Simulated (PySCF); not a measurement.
C3H7BO2, SMILES O[C@@H]1COB1C. Coordinates come from a B3LYP-D3(BJ)/def2-SVP optimisation. The structure was generated by enumeration; whether it is a known compound was not checked. One conformer was computed; it need not be the lowest.

All values below come from B3LYP-D3(BJ)/def2-SVP (PySCF).

Harmonic wavenumbers (cm⁻¹): 87, 149, 160, 267, 357, 411, 525, 601, 731, 828, 844, 901, 987, 1029, 1099, 1149, 1165, 1186, 1251, 1268, 1326, 1388, 1430, 1438, 1445, 1494, 2993, 3021, 3038, 3090, 3111, 3125, 3796. Rotational constants (GHz): 4.999, 3.322, 2.170; symmetry number 1.

Task: Work out the zero-point energy and the ideal-gas rigid-rotor harmonic-oscillator thermochemistry at 298.15 K and 1 atm.

Result: ZPE = ½ Σ hcν = ½ × 45688 cm⁻¹ = 65.31 kcal/mol. H − E(el) = 70.21 kcal/mol. Entropy in cal/(mol K): translation 39.26, rotation 26.59, vibration 15.02, total 80.87. G − E(el) = 46.10 kcal/mol. Cp = 25.77 cal/(mol K). Modes under 150 cm⁻¹ make the vibrational entropy uncertain.
